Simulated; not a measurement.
Effect of the nuclear size on neutral flerovium, [Rn] 5f14 6d10 7s2 7p2. Calculated with a radial shooting solver on a logarithmic mesh with Libxc functionals: Dirac Kohn-Sham, PBE, spin-unpolarised, spherical densities, finite nucleus; open shells fill j = l - 1/2 first; Fermi nuclear charge, rms radius 6.1 fm. The rms radius is varied about that value; shifts are against it.

rms radius (fm)  total energy shift (eV)  density at nucleus (e/bohr^3)  1s1/2 shift (meV)  2s1/2 shift (meV)  5p1/2 shift (meV)  6s1/2 shift (meV)  6p1/2 shift (meV)  7s1/2 shift (meV)  7p1/2 shift (meV)
4.9012                             -1230                      5.196e+07            -434000             -95000               -377               -495              -69.3              -57.8               1.51
5.835                               -276                      4.384e+07             -97200             -21200              -84.8               -111              -15.6              -12.9              0.336
6.1036                                 0                      4.196e+07              0.000              0.000              0.000              0.000              0.000              0.000              0.000
6.659                                573                      3.854e+07             201000              44000                176                229               32.5               26.7             -0.690
7.0436                               970                      3.648e+07             341000              74400                299                387               55.1               45.1              -1.17

Slopes of the eigenvalues against <r^2> in GHz/fm^2, as finite differences over the two radii next to the reference (eigenvalue slopes, not the field-shift constants of lines): 1s1/2 7010000, 2s1/2 1530000, 5p1/2 6130, 6s1/2 7970, 6p1/2 1130, 7s1/2 929, 7p1/2 -24.1.

Run times: 5 timed runs behind this took 0.26 s of wall time each, on one thread (processor not recorded).
